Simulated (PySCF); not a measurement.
C₄H₃FSSi.
Atom-mapped SMILES: `[CH:1]#[C:2][Si@H:3]([F:4])[CH:5]=[C:6]=[S:7]` (hydrogens: H8 on C1; H9 on Si3; H10 on C5)

The calculation used PySCF, PBE0-D3(BJ)/def2-SVP geometry optimisation, gas phase.

(1) Give the optimised bond lengths and angles.

## Answers

(1) 
```
  bond  length (pm)
 C1≡C2        121.6
C2–Si3        182.4
Si3–F4        162.6
Si3–C5        184.8
 C5=C6        131.4
 C6=S7        155.4
 C1–H8        107.6
Si3–H9        148.3
C5–H10        109.7
```

A selection of angles:
```
     angle  degrees
  C2–C1–H8    179.8
 C1–C2–Si3    178.2
 C2–Si3–F4    108.7
 C2–Si3–C5    109.1
 C2–Si3–H9    111.8
 F4–Si3–C5    110.0
 F4–Si3–H9    106.1
 C5–Si3–H9    111.1
 Si3–C5–C6    120.8
Si3–C5–H10    120.1
 C6–C5–H10    119.2
  C5–C6–S7    177.6
```

Torsions: C2–Si3–C5–C6 11° (synperiplanar).

Si3 (fluorine-bound silicon) is tetrahedral (angles from 106.1° to 111.8°). The C–Si distances run from 1.824 Å (C2–Si3, drawn single) to 1.848 Å (Si3–C5, drawn single), a spread of 0.024 Å. The C–C distances run from 1.216 Å (C1≡C2, drawn triple) to 1.314 Å (C5=C6, drawn double), a spread of 0.098 Å.

Point group: C1 (no symmetry element, even within 0.4 Å). PBE0-D3(BJ)/def2-SVP frequencies: not computed here. The numbers are those of one conformer.

Timing: the PBE0-D3(BJ)/def2-SVP geometry optimisation behind this (10 atoms in its input) needed 92 s of wall time on one thread of Arm Neoverse V1, with a peak memory of 0.51 GiB. The host was shared with other jobs.
